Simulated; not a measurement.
Consider the isomerisation: `F[SiH2]/C=C\[SiH2]F` → `F[SiH](F)/C=C\[SiH3]`.

Isolated molecules relaxed with PBE0-D4/def2-TZVP; ΔE leaves out vibrations. CCSD(T)/CBS adds triple-zeta CCSD(T) − MP2 to the extrapolated MP2 energy (def2 sets, frozen cores). Double bonds are as drawn, so ΔE can hold a change between cis and trans. DFT in def2-TZVPP. Each species was taken in one conformer, which may not be the lowest.

`F[SiH2]/C=C\[SiH2]F`:

```xyz
12

F     0.887    2.045    2.332
Si    0.968    1.155    0.997
C    -0.690    0.291    0.912
C    -1.154   -0.564   -0.006
Si   -0.200   -1.120   -1.489
F     1.229   -0.388   -1.411
H     1.192    2.087   -0.131
H     2.100    0.217    1.171
H    -1.348    0.545    1.746
H    -2.161   -0.965    0.122
H    -0.855   -0.718   -2.758
H     0.032   -2.585   -1.486
```

`F[SiH](F)/C=C\[SiH3]`:

Cartesian coordinates in Å:
```
F -0.327 -2.095 -2.451
Si 0.148 -1.419 -1.093
F 1.714 -1.180 -1.218
C -0.761 0.186 -0.946
C -0.659 1.066 0.057
Si 0.448 0.895 1.552
H -0.074 -2.388 -0.004
H -1.447 0.412 -1.764
H -1.269 1.970 0.004
H -0.362 1.019 2.793
H 1.113 -0.433 1.520
H 1.476 1.967 1.551
```

| level | ΔE (kJ/mol) |
| --- | --- |
| PBE0-D4 | -21.3 |
| ωB97M-V | -19.4 |
| r2SCAN | -20.2 |
| CCSD/CBS(def2) | -19.6 |

Task: What does CCSD(T)/CBS give? (Best estimate.)

Result: the program gave: -20.1 kJ/mol. The listed levels differ from it by -1.2, 0.7, -0.1, 0.5 kJ/mol.

Largest T1 diagnostic among the species: 0.012.

CCSD(T)/CBS has its own doubt, a few kJ/mol and more with outer-core shells, so smaller differences from it don't rank the levels.

Wall-clock times of runs on species here (12 atoms): PBE0-D4/def2-TZVPP single point (2 runs), 1.6 to 2.9 s each; wB97M-V/def2-TZVPP single point (2 runs), 3.6 s each; CCSD(T)/def2-TZVPP single point (2 runs), 3.4 to 5.5 s each; PBE0-D4/def2-TZVP relaxation (2 runs), 16 to 27 s each. They ran on one NVIDIA H100 GPU, with 2 threads of AMD EPYC 7R13. The hosts and some GPUs were shared, and the program was a development build.
